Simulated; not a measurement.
**A basis-limit estimate, worked out**

An elementary step of CH9NOSi, singlet (CH₇NSi ([CH3][SiH2][NH2]) + H₂O → CH₆OSi ([CH3][SiH2][OH]) + NH₃; bonds formed: Si1–O7, N2–H6; bonds broken: Si1–N2, H6–O7). “Start” is the structure reached by relaxing down from the saddle towards the reactants; PBE0-D4/def2-TZVP structures. The saddle:

```
13
angstrom
Si -0.6226 0.0707 0.2238
N 0.4671 -1.3844 0.7280
H -1.9283 -0.3023 -0.3920
H -1.1156 0.3302 1.6425
C 0.2234 1.6994 -0.1258
H 0.5957 -1.4637 -0.4628
O 0.2546 -0.7185 -1.4583
H -0.0317 -2.1223 1.2087
H 1.2813 -1.1347 1.2759
H 1.2263 1.6896 0.3150
H -0.3259 2.5169 0.3466
H 0.3350 1.8825 -1.1934
H -0.3592 -1.0636 -2.1084
```

Basis: def2-TZVPP and def2-QZVPP; cores frozen in the correlated methods.

Energies in eV:

| quantity | saddle | start |
| --- | --- | --- |
| Hartree–Fock, triple zeta (X = 3) | -12555.76935 | -12557.54321 |
| Hartree–Fock, quadruple zeta (X = 4) | -12556.24607 | -12558.03275 |
| MP2 correlation, X = 3 | -22.23893 | -21.64191 |
| MP2 correlation, X = 4 | -23.82487 | -23.22090 |
| CCSD(T) correlation, X = 3 | -24.17898 | -23.64220 |

Work out the barrier at the basis limit: extrapolate Hartree–Fock as E(X) = E∞ + A exp(−7.88 √X) and the MP2 correlation as E(X) = E∞ + B X^−2.97 (the exponents that Neese and Valeev fitted for def2-TZVPP and QZVPP), then add CCSD(T) − MP2 in triple zeta.

Each step is linear, so take the differences first (saddle − start): Hartree–Fock 1.77386 (X = 3) and 1.78668 (X = 4); MP2 correlation -0.59702 and -0.60397; CCSD(T) correlation -0.53678.
Two points give E∞ = E(4) + w [E(4) − E(3)], with w = 1/(exp(7.88 (2 − √3)) − 1) = 0.1377 for Hartree–Fock and w = 1/((4/3)^2.97 − 1) = 0.7407 for the correlation.
Hartree–Fock: 1.78668 + 0.1377 × 0.01282 = 1.7884 eV.
MP2 correlation: -0.60397 + 0.7407 × (-0.00695) = -0.6091 eV.
CCSD(T) − MP2: -0.53678 − (-0.59702) = 0.0602 eV.
Sum: 1.7884 + (-0.6091) + 0.0602 = 1.2395 eV, or 28.58 kcal/mol. Plain CCSD(T) in triple zeta gives 1.2371 eV, so the larger basis shifts the result by 0.0024 eV.

T1 diagnostic: at most 0.011.

The step is the kind of ligand exchange by which a precursor binds to a hydroxyl group, or is hydrolysed, in atomic layer deposition of oxides.

Labels in which every atom is bracketed show which atoms are joined, not bond orders.

For scale, one of the runs: CCSD(T)/def2-TZVPP, 261 basis functions, launched by `dft run in.yaml --threads 4 --pin off --events-out ev --progress --plain --max-ram 9574MiB`. The run took 2.8 min on 4 CPU threads of an Arm Neoverse V1 (shared host), with 6.3 GiB of host memory at its peak.
